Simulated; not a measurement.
C6H16Sn2⁺, that is cyclo-(Me2SnCH2)2 with one electron fewer. Total charge 1; doublet. Geometry PBE-D4/def2-SVP, that of the neutral singlet; atoms count from 1.

```
atom   x (Å)   y (Å)   z (Å)
 Sn1   0.369   1.509  -0.254
  C2  -0.688   2.809  -1.648
  C3   1.998   2.561   0.739
  C4  -0.965   0.427   1.130
 Sn5  -0.368  -1.509   0.256
  C6  -1.995  -2.559  -0.744
  C7   0.684  -2.811   1.651
  C8   0.967  -0.426  -1.127
  H9  -1.127   3.671  -1.108
 H10  -1.502   2.244  -2.142
 H11   0.007   3.187  -2.423
 H12   2.757   2.877  -0.003
 H13   2.478   1.892   1.479
 H14   1.612   3.458   1.263
 H15  -0.697   0.541   2.199
 H16  -2.040   0.668   1.003
 H17  -2.519  -1.867  -1.432
 H18  -1.597  -3.412  -1.329
 H19  -2.720  -2.942   0.001
 H20  -0.008  -3.163   2.441
 H21   1.097  -3.690   1.117
 H22   1.516  -2.256   2.125
 H23   2.042  -0.667  -0.999
 H24   0.700  -0.542  -2.197
```

In the def2 sets Sn takes a core potential; there is no spin–orbit coupling.

**Question.** Estimate the Mulliken populations from the PBE0/def2-TZVP orbitals of the program.

**Answer.** 
```
atom  charge (e)  spin (α − β)
 Sn1        0.83          0.00
  C2       -0.57          0.11
  C3       -0.57          0.11
  C4       -0.65          0.30
 Sn5        0.83          0.00
  C6       -0.57          0.11
  C7       -0.57          0.11
  C8       -0.65          0.30
  H9        0.18          0.00
 H10        0.17          0.00
 H11        0.18          0.00
 H12        0.18          0.00
 H13        0.17          0.00
 H14        0.18          0.00
 H15        0.19         -0.01
 H16        0.19         -0.01
 H17        0.17          0.00
 H18        0.18          0.00
 H19        0.18          0.00
 H20        0.18          0.00
 H21        0.18          0.00
 H22        0.17          0.00
 H23        0.19         -0.01
 H24        0.19         -0.01
```
Mulliken values depend strongly on the basis.

**Question.** Where does the spin sit?

**Answer.** Summed by element: Sn 0.01, C 1.03, H -0.03, of 1 unpaired in all. Largest on single atoms: C8 0.30, C4 0.30, C3 0.11.

**Question.** And the Mayer bond orders between heavy atoms (over 0.3)?

**Answer.** Sn1–C2 0.90 (2.18 Å); Sn1–C3 0.90 (2.18 Å); Sn1–C4 0.77 (2.21 Å); Sn1–C8 0.77 (2.21 Å); C4–Sn5 0.77 (2.21 Å); Sn5–C6 0.90 (2.18 Å); Sn5–C7 0.90 (2.18 Å); Sn5–C8 0.77 (2.21 Å).
